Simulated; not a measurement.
# Ligand exchange: GeH2(CH3)2 + C3H8S2 → GeH2(CH3)(SH) + C4H10S

Gas-phase species: GeH2(CH3)2, singlet; C3H8S2 (1,3-propanedithiol) `SCCCS`, singlet; GeH2(CH3)(SH), singlet; C4H10S (1-butanethiol) `CCCCS`, singlet. The partners trade CH3 for SH: Ge–CH3 and C–SH bonds give way to Ge–SH and C–CH3.

Shapes, held fixed at every level: PBE0-D4/def2-TZVP. Flexible molecules stand in one conformer, not always the lowest. Programs: an electronic-structure code. The zero-point and thermal change to 298 K, harmonic and unscaled (PBE0-D4/def2-TZVP), is +3.8 kJ/mol.

```tsv
level	kind	ΔH(298 K) (kJ/mol)	less CCSD(T)/def2-TZVPP
HF/def2-SVP	Hartree–Fock	-81.9	-17.8
HF/def2-TZVPP	Hartree–Fock	-77.5	-13.4
SPW92/def2-TZVPP	LDA	-63.2	+0.9
B3LYP-D4/def2-TZVPP	global hybrid	-66.1	-2.0
MP2/def2-TZVPP	perturbation theory	-63.6	+0.5
CCSD/def2-SVP	coupled cluster or CI	-73.4	-9.3
CCSD/def2-TZVPP	coupled cluster or CI	-65.9	-1.8
CCSD(T)/def2-TZVPP	coupled cluster or CI	-64.1	0.0
```

The highest level, CCSD(T)/def2-TZVPP, gives ΔH(298 K) = -64.1 kJ/mol; the levels span -81.9 to -63.2. The column of differences is taken from that level and isn't an error. No measured value is set beside it here. Relativity is left out for Ge. Outer-core shells of Ge are correlated, in sets that cover them unevenly.

Time and hardware: 20 timed runs behind this (inputs of 9 to 15 atoms) took 1 s to 18 min of wall time each (median 7.8 s), on 2 to 4 threads of various AMD EPYC, Arm Neoverse and Intel Xeon processors (where recorded), plus one NVIDIA H100 GPU for 2 of the runs. Some hosts and some GPUs were shared, so the times are rough. The program was a development build.
